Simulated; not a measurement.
Species: Ge I. Configuration: [Ar] 3d10 4s2 4p2 (the NIST ground configuration).

Method: non-relativistic Kohn-Sham, LDA (Slater exchange, Perdew-Wang correlation), spin-unpolarised, spherical densities, point nucleus; computed with a radial shooting solver on a logarithmic mesh with Libxc functionals.

Energy parts (eV):
part                       energy
total                  -56430.818
kinetic                 56375.999
electron-nucleus      -135125.702
Hartree                 24379.664
exchange-correlation    -2060.779

Orbitals (lengths in bohr, moments of r in powers of bohr; r(90%) holds 90 % of the orbital's charge):
orbital,occ.,eigenvalue (eV),r(90%),<r^4>,<r^2>
1s,2,-10783.68,0.0853,0.00002405,0.003076
2s,2,-1334.859,0.331,0.005039,0.05405
2p,6,-1189.683,0.302,0.003546,0.04207
3s,2,-162.2141,0.952,0.3531,0.4673
3p,6,-114.1412,1.00,0.4386,0.5016
3d,10,-30.3982,1.24,1.182,0.6899
4s,2,-11.6053,3.25,47.87,5.312
4p,2,-4.0790,4.55,188.2,9.920
5s,0,-0.4276,12.6,11530,77.89

The highest occupied level is 4p at -4.079 eV. The density falls to 0.001 e/bohr^3 at r = 4.47 bohr. The electron density at the nucleus is 2.241e+04 e/bohr^3. Virial ratio -V/T = 2.00097. For comparison, the ionisation energy in NIST's Atomic Spectra Database is 7.899 eV (measured). In exact Kohn-Sham theory the highest level is minus the ionisation energy, but local and semilocal functionals leave it too shallow, through self-interaction and a potential that decays too fast; potentials with the right tail come closer. Summed over all electrons, <r^2> = 41.68 bohr^2, which gives a Langevin (diamagnetic) susceptibility term of -33 x 10^-6 cm^3/mol.

Beside tabulated values, note that spin-unpolarised runs miss the spin-polarisation part of the exchange energy of open shells.

Time and hardware: the calculation behind this took 0.1 s on one thread (processor not recorded).
